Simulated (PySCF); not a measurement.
ClFH₄SSi₂, SMILES F[SiH2]S[SiH2]Cl. Heavy atoms are numbered as in [SiH2:1]([F:2])[S:3][SiH2:4][Cl:5]. Hydrogens are named by the atom that carries them.

Geometry optimised at PBE-D3(BJ)/def2-SVP. This is a generated structure with no PubChem entry under its InChIKey; it may be hypothetical. One conformer was computed; it need not be the lowest.

Computed with PBE0/def2-TZVP in PySCF.

ESP charges are fitted to the potential on shells at 1.4 to 2.0 van der Waals radii. Atomic charges (e), one atom of each kind:

```tsv
atom	ESP fit	Mulliken	meta-Löwdin	IAO
Si1 (SiH2)	0.32	0.48	0.87	___
F2	-0.22	-0.32	-0.51	-0.54
S3	-0.14	-0.28	-0.37	-0.41
Si4 (SiH2)	0.05	0.34	0.62	0.73
Cl5	-0.11	-0.23	-0.29	___
H on Si1	-0.02	0.00	-0.09	___
H on Si4	0.04	0.02	-0.08	-0.11
```

### Question
Some entries are withheld; supply them. (An estimate is asked for; the answer gives what the named calculation found.)

### Answer

- Si1 (SiH2), IAO: 1.00
- Cl5, IAO: -0.32
- H on Si1, IAO: -0.13

Computed Mayer and Wiberg (Löwdin basis) orders of the bonds:
```
bond     Mayer  Wiberg
-------  -----  ------
Si1–F2    1.08    1.69
Si1–S3    1.13    1.54
S3–Si4    1.12    1.54
Si4–Cl5   1.15    1.83
```
